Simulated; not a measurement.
Compare A (`C=COCCCC`) with its isomer B (`CCCC(=O)CC`).

Isolated molecules relaxed with PBE0-D4/def2-TZVP; ΔE leaves out vibrations. CBS: MP2 limit from def2 TZ/QZ plus the TZ coupled-cluster correction, frozen cores. Functionals use def2-TZVPP. B3LYP here is the variant with VWN-RPA as its local correlation; programs differ in this. One conformer a species, not always the lowest.

A:

```xyz
19

C     2.553   -1.110   -1.376
C     1.359   -0.799   -1.873
O     0.200   -0.646   -1.213
C     0.234   -0.828    0.190
C    -1.152   -0.591    0.739
C    -1.704    0.806    0.478
C    -0.889    1.921    1.111
H     3.391   -1.193   -2.055
H     2.737   -1.288   -0.326
H     1.212   -0.630   -2.935
H     0.964   -0.135    0.627
H     0.571   -1.848    0.416
H    -1.115   -0.779    1.819
H    -1.828   -1.338    0.313
H    -1.770    0.965   -0.602
H    -2.730    0.846    0.858
H     0.116    1.982    0.685
H    -1.365    2.892    0.954
H    -0.784    1.774    2.190
```

B:

Z-matrix (Å, degrees):
```
C
C 1 1.520
H 1 1.094 2 111.1
H 1 1.092 2 111.0 3 120.4
H 1 1.092 2 111.2 3 -119.8
C 2 1.518 1 112.9 3 -59.4
H 2 1.093 1 109.6 3 179.4
H 2 1.094 1 109.8 3 62.2
C 6 1.514 2 114.1 1 -70.8
H 6 1.097 2 111.4 1 53.1
H 6 1.098 2 110.5 1 169.7
O 9 1.207 6 121.7 2 -16.9
C 9 1.511 6 117.1 2 163.3
C 13 1.524 9 114.5 6 50.6
H 13 1.091 9 107.2 6 174.5
H 13 1.097 9 106.9 6 -70.7
H 14 1.092 13 110.4 9 178.0
H 14 1.092 13 112.0 9 -62.2
H 14 1.093 13 111.1 9 58.6
```

Which is lower in electronic energy at CCSD(T)/CBS, and by how much? (Best estimate.)

The calculation gave: B, by 92.3 kJ/mol.

Give E(B) − E(A) in kJ/mol with CCSD/def2-TZVPP, ωB97M-V, r2SCAN-D4, CCSD(T)/def2-TZVPP, B3LYP, PBE0-D4, B3LYP-D4. (Best estimate.)

Computed: CCSD/def2-TZVPP -94.2, ωB97M-V -93.9, r2SCAN-D4 -93.5, CCSD(T)/def2-TZVPP -93.6, B3LYP -88.2, PBE0-D4 -94.5, B3LYP-D4 -89.6. None reverses the order clearly.

Largest T1 diagnostic: 0.012.

Wall times of runs on species here (19 atoms): B97M-V/def2-TZVPP single point, 4.8 s; r2SCAN-D4/def2-TZVPP single point (2 runs), 3.7 to 10 s each; B3LYP-D4/def2-TZVPP single point (2 runs), 4.3 to 12 s each; wB97M-V/def2-TZVPP single point (2 runs), 8 to 13 s each; PBE0-D4/def2-TZVP relaxation (2 runs), 15 to 37 s each; CCSD(T)/def2-TZVPP single point (2 runs), 23 to 41 s each. They ran on one NVIDIA H100 GPU, with 2 threads of AMD EPYC 7R13. The hosts and some GPUs were shared with other jobs. The program was a development build.
